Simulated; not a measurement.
All-electron atom: neutral fermium in [Rn] 5f12 7s2 (the NIST ground configuration). Method: scalar-relativistic Kohn-Sham, Slater X-alpha with alpha = 0.963, spin-polarised, spherical densities, point nucleus; open shells are filled with parallel spins first (spin-orbit coupling, left out, can overturn this in heavy ions); computed with a radial shooting solver on a logarithmic mesh with Libxc functionals.

Radial electron density D(r) = 4 pi r^2 rho(r):

```
   r/bohr * D(r) (the largest magnitude, 203, reaches the edge; | marks zero)
 0.002478 |                        *
 0.002908 |                           *
 0.003413 |                              *
 0.004005 |                                 *
   0.0047 |                                    *
 0.005515 |                                      *
 0.006472 |                                       *
 0.007595 |                                       *
 0.008913 |                                       *
  0.01046 |                                     *
  0.01227 |                                   *
   0.0144 |                                  *
   0.0169 |                                   *
  0.01984 |                                     *
  0.02328 |                                          *
  0.02732 |                                                *
  0.03206 |                                                    *
  0.03762 |                                                      *
  0.04415 |                                                    *
  0.05181 |                                               *
   0.0608 |                                           *
  0.07135 |                                           *
  0.08306 |                                               *
  0.09747 |                                                    *
   0.1144 |                                                    *
   0.1342 |                                             *
   0.1575 |                                     *
   0.1848 |                                  *
   0.2169 |                                     *
   0.2546 |                                       *
   0.2987 |                                   *
   0.3506 |                          *
   0.4114 |                 *
   0.4828 |              *
   0.5665 |             *
   0.6648 |             *
   0.7802 |          *
   0.9156 |       *
    1.074 |     *
    1.261 |    *
     1.48 |  *
    1.736 | *
    2.038 |*
    2.391 |*
    2.806 *
    3.293 *
    3.864 *
    4.535 *
    5.322 *
    6.245 *
    7.329 *
      8.6 *
    10.09 *
    11.84 *
```

D(r) has 5 maxima, at r = 0.00712, 0.0373, 0.106, 0.255, 0.562 bohr, and minima at 0.0150, 0.0659, 0.183, 0.523 bohr, inside which lie 1.81, 10.73, 30.32, 63.79 electrons.

Cost: the calculation behind this took 0.32 s on one thread (processor not recorded).
